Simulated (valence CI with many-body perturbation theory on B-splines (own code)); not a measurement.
# Bh V: electric-dipole lines

Level of theory: configuration interaction combined with many-body perturbation theory (CI+MBPT): three valence electrons over a frozen Dirac-Fock core [Rn] 5f14, a basis of 7 s, 7 p, 8 d, 6 f, 4 g, 1 h functions for each j, with the one-electron correlation potential Σ1 (screened to all orders), the two-electron term Σ2, the three-electron term Σ3, Breit, model QED; selected single and double excitations, second order for the rest, scaled by the run's own slope (own B-spline code, finite nucleus).

No measured levels were compared; by estimate terms of the open shell hold to 2 to 4 % of their energy, and close levels can change places; different configurations can be misplaced against each other by 1,000 to 8,000 cm⁻¹. The list stops below the first excitations out of the core.

Lines 51 to 100 of 600 in falling wavelength, among levels below 214970 cm⁻¹, chosen from the strongest by gf and those to the six lowest levels. Wavelengths and rates use the calculated energies, so an error of 2000 cm⁻¹ moves a line at 1385 Å by 2.8 % and its rate by three times that or more. Electric multipoles are in the length gauge, E1 and E2 with the static RPA response of the core. Weak lines are less certain than strong ones. Lines between different terms over intervals too small for the method are left out, as are lines whose strength nearly cancels. Where a level lies close to another of its J and parity, the split of strength between their lines is uncertain. The highest levels of a list are the least certain.

Levels are named by their leading jj configuration (3d3/2^4 stands for four electrons in 3d with j = 3/2), which in mixed levels can hold well under half, so a name can repeat and another be missing. Letters in brackets count levels of one name in rising energy.

```tsv
λ vac (Å)	Upper	Lower	A (s⁻¹)	S (a.u.) with core polarisation	S without
1385	(6d5/2^2 7p1/2) J=3/2	(6d5/2^2 7s) J=5/2 [a]	2.77e+08	1.45e+00	1.98e+00
1371	(6d3/2^2 7d3/2) J=1/2	(6d3/2^2 7p3/2) J=1/2	1.37e+08	3.47e-01	3.91e-01
1369	(6d5/2^2 7p1/2) J=5/2	(6d5/2^3) J=3/2	1.03e+08	7.82e-01	1.06e+00
1367	(6d3/2^2 8s) J=3/2	(6d3/2^2 7p3/2) J=5/2	6.53e+08	3.30e+00	3.35e+00
1359	(6d5/2^2 7p1/2) J=9/2	(6d3/2 6d5/2 7s) J=7/2 [b]	8.20e+07	1.02e+00	1.39e+00
1358	(6d3/2^2 8s) J=5/2	(6d3/2^2 7p3/2) J=7/2	9.78e+08	7.24e+00	7.26e+00
1355	(6d3/2^2 8s) J=5/2	(6d3/2^2 7p3/2) J=5/2	7.01e+08	5.17e+00	5.31e+00
1353	(6d3/2 7p1/2^2) J=3/2	(6d3/2 7s 7p1/2) J=1/2	2.85e+08	1.39e+00	1.92e+00
1352	(6d3/2 6d5/2 7p1/2) J=5/2 [b]	(6d3/2 6d5/2^2) J=5/2	6.93e+07	5.07e-01	7.01e-01
1351	(6d3/2 6d5/2 7p1/2) J=3/2 [b]	(6d3/2 6d5/2 7s) J=3/2 [a]	1.82e+08	8.88e-01	1.22e+00
1351	(6d3/2 6d5/2 7p1/2) J=7/2 [b]	(6d3/2 6d5/2^2) J=7/2 [b]	1.03e+08	1.00e+00	1.37e+00
1347	(6d3/2 7p1/2^2) J=3/2	(6d3/2 7s 7p1/2) J=5/2	7.31e+08	3.53e+00	4.87e+00
1347	(6d3/2^2 7p1/2) J=5/2	(6d3/2^2 6d5/2) J=5/2 [a]	3.27e+06	2.37e-02	3.24e-02
1347	(6d3/2^2 7d3/2) J=5/2	(6d3/2^2 7p3/2) J=7/2	5.26e+08	3.81e+00	3.99e+00
1344	(6d3/2^2 8s) J=3/2	(6d3/2^2 7p3/2) J=3/2 [a]	7.79e+08	3.74e+00	3.77e+00
1343	(6d3/2^2 7d3/2) J=7/2	(6d3/2^2 7p3/2) J=7/2	2.34e+08	2.24e+00	2.48e+00
1342	(6d3/2 6d5/2 7p1/2) J=7/2 [a]	(6d3/2^2 6d5/2) J=5/2 [b]	4.59e+07	4.38e-01	6.07e-01
1340	(6d3/2^2 7d3/2) J=7/2	(6d3/2^2 7p3/2) J=5/2	1.13e+08	1.07e+00	1.22e+00
1333	(6d3/2^2 8s) J=5/2	(6d3/2^2 7p3/2) J=3/2 [a]	2.36e+08	1.65e+00	1.73e+00
1329	(6d3/2 6d5/2 7p1/2) J=5/2 [a]	(6d3/2^2 6d5/2) J=5/2 [b]	7.84e+07	5.45e-01	7.43e-01
1328	(6d3/2 7s 7p1/2) J=5/2	(6d3/2 6d5/2 7s) J=5/2 [b]	7.84e+07	5.44e-01	7.58e-01
1326	(6d3/2^2 7p1/2) J=3/2	(6d3/2^2 6d5/2) J=1/2	1.19e+07	5.49e-02	7.52e-02
1324	(6d3/2^2 7d3/2) J=1/2	(6d3/2^2 7p3/2) J=3/2 [a]	3.50e+08	8.01e-01	8.87e-01
1317	(6d3/2 6d5/2 7p1/2) J=5/2 [b]	(6d3/2 6d5/2 7s) J=7/2 [a]	1.31e+08	8.88e-01	1.20e+00
1315	(6d3/2 7s 7p1/2) J=5/2	(6d3/2 6d5/2 7s) J=3/2 [b]	1.53e+08	1.03e+00	1.41e+00
1313	(6d3/2 6d5/2 7p3/2) J=9/2 [a]	(6d5/2^2 7s) J=7/2	6.72e+07	7.52e-01	9.63e-01
1308	(6d3/2 6d5/2 7p3/2) J=5/2 [a]	(6d5/2^2 7s) J=5/2 [b]	4.79e+07	3.18e-01	4.15e-01
1295	(6d5/2 7s 7p1/2) J=5/2 [a]	(6d5/2^2 7s) J=5/2 [a]	6.30e+07	4.05e-01	5.70e-01
1278	(6d3/2 6d5/2 7p3/2) J=5/2 [d]	(6d5/2^2 7s) J=3/2	6.58e+07	4.07e-01	5.29e-01
1274	(6d5/2 7s 7p1/2) J=5/2 [a]	(6d5/2^3) J=3/2	5.21e+07	3.19e-01	4.31e-01
1269	(6d3/2^2 7d5/2) J=1/2	(6d3/2^2 7p3/2) J=1/2	1.32e+09	2.67e+00	2.94e+00
1269	(6d5/2 7s 7p1/2) J=7/2	(6d5/2^2 7s) J=9/2	4.83e+07	3.90e-01	6.01e-01
1266	(6d3/2^2 7d5/2) J=3/2	(6d3/2^2 7p3/2) J=1/2	6.39e+08	2.56e+00	2.77e+00
1266	(6d3/2 6d5/2 7p1/2) J=3/2 [b]	(6d3/2^2 7s) J=1/2	1.14e+08	4.55e-01	6.18e-01
1264	(6d3/2^2 8s) J=3/2	(6d3/2 7s 7p1/2) J=3/2 [b]	1.43e+08	5.71e-01	5.79e-01
1259	(6d3/2 6d5/2 7p1/2) J=5/2 [b]	(6d3/2 6d5/2^2) J=3/2	1.30e+08	7.65e-01	1.05e+00
1256	(6d5/2^2 7p1/2) J=7/2	(6d5/2^3) J=9/2	2.39e+08	1.87e+00	2.61e+00
1248	(6d3/2^2 7d5/2) J=5/2	(6d3/2^2 7p3/2) J=7/2	8.37e+07	4.81e-01	5.47e-01
1246	(6d3/2 7p1/2^2) J=3/2	(6d3/2 7s 7p1/2) J=3/2 [a]	2.74e+08	1.05e+00	1.49e+00
1246	(6d3/2^2 7d5/2) J=5/2	(6d3/2^2 7p3/2) J=5/2	7.91e+08	4.53e+00	4.88e+00
1245	(6d3/2^2 7p3/2) J=7/2	(6d3/2 6d5/2 7s) J=5/2 [c]	1.31e+08	1.00e+00	1.25e+00
1244	(6d3/2^2 7d5/2) J=3/2	(6d3/2^2 7p3/2) J=5/2	1.78e+08	6.79e-01	7.47e-01
1239	(6d3/2 7s 7p1/2) J=5/2	(6d3/2 6d5/2^2) J=7/2 [b]	6.24e+07	3.51e-01	4.72e-01
1237	(6d3/2^2 7d5/2) J=7/2	(6d3/2^2 7p3/2) J=7/2	4.88e+08	3.65e+00	3.95e+00
1237	(6d5/2 7s 7p1/2) J=5/2 [b]	(6d5/2^2 7s) J=5/2 [b]	8.83e+07	4.95e-01	6.52e-01
1235	(6d3/2^2 7d5/2) J=7/2	(6d3/2^2 7p3/2) J=5/2	1.71e+09	1.27e+01	1.40e+01
1232	(6d5/2^2 7p1/2) J=9/2	(6d5/2^3) J=9/2	8.64e+07	7.96e-01	1.08e+00
1231	(6d3/2 6d5/2 7p3/2) J=3/2 [b]	(6d5/2^2 7s) J=5/2 [b]	1.38e+08	5.10e-01	7.18e-01
1230	(6d3/2^2 7d5/2) J=9/2	(6d3/2^2 7p3/2) J=7/2	2.53e+09	2.32e+01	2.58e+01
1228	(6d3/2^2 7d5/2) J=1/2	(6d3/2^2 7p3/2) J=3/2 [a]	5.16e+08	9.45e-01	1.04e+00
```

Timing: the calculation behind this needed 1.8 min of wall time on one thread of Intel Xeon at 2.3 GHz. The host was shared with other jobs, which can slow a run.
